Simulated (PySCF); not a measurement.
Caution: the restricted solution is unstable towards spin-unrestricted or complex orbitals, so a lower solution exists.

Cartesian coordinates (Å):
```xyz
3

W      0.1920     0.3306     0.1618
O      1.5767     2.7572     1.3397
C      1.0342     1.8065     0.8782
```
Charge 0, multiplicity 1.

Q: What is the computed total energy, charge on the central atom (Mulliken), mean C–O bond length of the carbonyls, HOMO–LUMO gap, coordination number, mean distance from the central atom to its bonded neighbours, HOMO and dipole moment (TPSSh-D3(BJ)/def2-TZVP // PBE-D3(BJ)/def2-SVP in PySCF)?

A: 
| Property | Result |
|---|---|
| total energy | -180.2843 Ha |
| charge on the central atom (Mulliken) | 0.16 e |
| mean C–O bond length of the carbonyls | 1.188 Å |
| HOMO–LUMO gap | 1.11 eV |
| coordination number | 1 |
| mean distance from the central atom to its bonded neighbours | 1.844 Å |
| HOMO | -5.83 eV |
| dipole moment | 3.93 D |
